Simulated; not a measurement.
The numbers below are computed, except where a source is named.
Species: Pu7+. Configuration: [Xe] 4f14 5d9 5f2 6s2 6p6 (not the ground configuration). Code: a radial shooting solver on a logarithmic mesh with Libxc functionals. Model: non-relativistic Kohn-Sham, PBE, spin-polarised, spherical densities, point nucleus; open shells are filled with parallel spins first (spin-orbit coupling, left out, can overturn this in heavy ions); relativity is left out, which matters for an element this heavy.

Unscreened Slater integrals over Kohn-Sham orbitals (cm^-1). They are taken over the spin-up orbitals.

integral    value
F0(6p,6p)  125270
F2(6p,6p)   69368
F0(6p,5f)  144560
F2(6p,5f)   61070
G2(6p,5f)   29877
G4(6p,5f)   24184
F0(6p,6s)  129540
G1(6p,6s)   90217
F0(6p,5d)  151040
F2(6p,5d)   52391
G1(6p,5d)   13776
G3(6p,5d)   14061
F0(5f,5f)  193200
F2(5f,5f)   99712
F4(5f,5f)   66523
F6(5f,5f)   49385
F0(5f,6s)  152440
G3(5f,6s)   32605
F0(5f,5d)  212860
F2(5f,5d)  107790
F4(5f,5d)   71632
G1(5f,5d)  132420
G3(5f,5d)   83096
G5(5f,5d)   59792
F0(6s,6s)  134490
F0(6s,5d)  160100
G2(6s,5d)   18136
F0(5d,5d)  240820
F2(5d,5d)  128380
F4(5d,5d)   87972

Derived for the open shells (J is the average intra-shell exchange parameter used in DFT+U). 5d: Racah B = F2/49 - 5 F4/441 = 1623 cm^-1, C = 35 F4/441 = 6982 cm^-1, C/B = 4.30, F4/F2 = 0.685, J = (F2 + F4)/14 = 15450 cm^-1. 5f: F4/F2 = 0.667, F6/F2 = 0.495, J = (286 F2 + 195 F4 + 250 F6)/6435 = 8366 cm^-1.

Cost: the run behind this needed 0.24 s of wall time on one thread (processor not recorded).
